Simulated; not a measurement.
The plutonium ion Pu+, 93 electrons, occupied as [Rn] 5f6 7s1 (the NIST ground configuration).

All-electron calculation, Dirac Kohn-Sham, PBE, spin-unpolarised, spherical densities, finite nucleus; open shells fill j = l - 1/2 first; Fermi nuclear charge, rms radius 5.8948 fm. Program: a radial shooting solver on a logarithmic mesh with Libxc functionals.

Energy parts (Ry):
total: -59339.0990
kinetic: 73411.5148
electron-nucleus: -153801.1555
Hartree: 22046.6141
exchange-correlation: -996.0724

Orbitals (lengths in bohr, moments of r in powers of bohr; <r^-3> diverges for s and p1/2):
| orbital | occ. | eigenvalue (Ry) | <r^-3> | <r^4> | <r^2> |
|---|---|---|---|---|---|
| 1s1/2 | 2 | -8957.589 | - | 1.750e-07 | 0.0002466 |
| 2s1/2 | 2 | -1687.010 | - | 0.00002348 | 0.003618 |
| 2p1/2 | 2 | -1629.923 | - | 0.00001330 | 0.002477 |
| 2p3/2 | 4 | -1316.759 | 38220 | 0.00002605 | 0.003639 |
| 3s1/2 | 2 | -429.0033 | - | 0.0008337 | 0.02341 |
| 3p1/2 | 2 | -402.5638 | - | 0.0007027 | 0.02096 |
| 3p3/2 | 4 | -330.0023 | 9569 | 0.001146 | 0.02705 |
| 3d3/2 | 4 | -287.7057 | 1707 | 0.0007212 | 0.02024 |
| 3d5/2 | 6 | -273.1557 | 1297 | 0.0008286 | 0.02186 |
| 4s1/2 | 2 | -110.8583 | - | 0.01673 | 0.1081 |
| 4p1/2 | 2 | -98.77478 | - | 0.01691 | 0.1074 |
| 4p3/2 | 4 | -79.65258 | 2555 | 0.02630 | 0.1344 |
| 4d3/2 | 4 | -60.30996 | 429.4 | 0.02725 | 0.1330 |
| 4d5/2 | 6 | -56.81567 | 317.3 | 0.03075 | 0.1415 |
| 4f5/2 | 6 | -31.36930 | 79.38 | 0.03159 | 0.1335 |
| 4f7/2 | 8 | -30.44176 | 74.08 | 0.03349 | 0.1376 |
| 5s1/2 | 2 | -25.01696 | - | 0.2948 | 0.4587 |
| 5p1/2 | 2 | -20.23555 | - | 0.3505 | 0.4957 |
| 5p3/2 | 4 | -15.59879 | 616.5 | 0.5515 | 0.6212 |
| 5d3/2 | 4 | -8.56758 | 86.29 | 0.9221 | 0.7807 |
| 5d5/2 | 6 | -7.87881 | 62.73 | 1.057 | 0.8350 |
| 5f5/2 | 6 | -0.60356 | 6.740 | 16.30 | 2.508 |
| 5f7/2 | 0 | -0.52984 | 6.014 | 20.85 | 2.765 |
| 6s1/2 | 2 | -4.00626 | - | 7.419 | 2.266 |
| 6p1/2 | 2 | -2.63383 | - | 12.37 | 2.871 |
| 6p3/2 | 4 | -1.91340 | 90.20 | 22.90 | 3.877 |
| 7s1/2 | 1 | -0.65279 | - | 386.2 | 16.11 |

The highest occupied level is 5f5/2 at -8.212 eV. For comparison, the ionisation energy in NIST's Atomic Spectra Database is 11.5 eV (semi-empirical). In exact Kohn-Sham theory the highest level is minus the ionisation energy, but local and semilocal functionals leave it too shallow, through self-interaction and a potential that decays too fast; potentials with the right tail come closer. The density falls to 0.001 e/bohr^3 at r = 4.58 bohr. Summed over all electrons, <r^2> = 74.15 bohr^2, which gives a Langevin (diamagnetic) susceptibility term of -58.7 x 10^-6 cm^3/mol. The electron density at the nucleus is 7.245e+06 e/bohr^3.

Beside tabulated values, note that spin-unpolarised runs miss the spin-polarisation part of the exchange energy of open shells.

Time and hardware: the run behind this took 0.34 s (wall time) on one thread (processor not recorded).
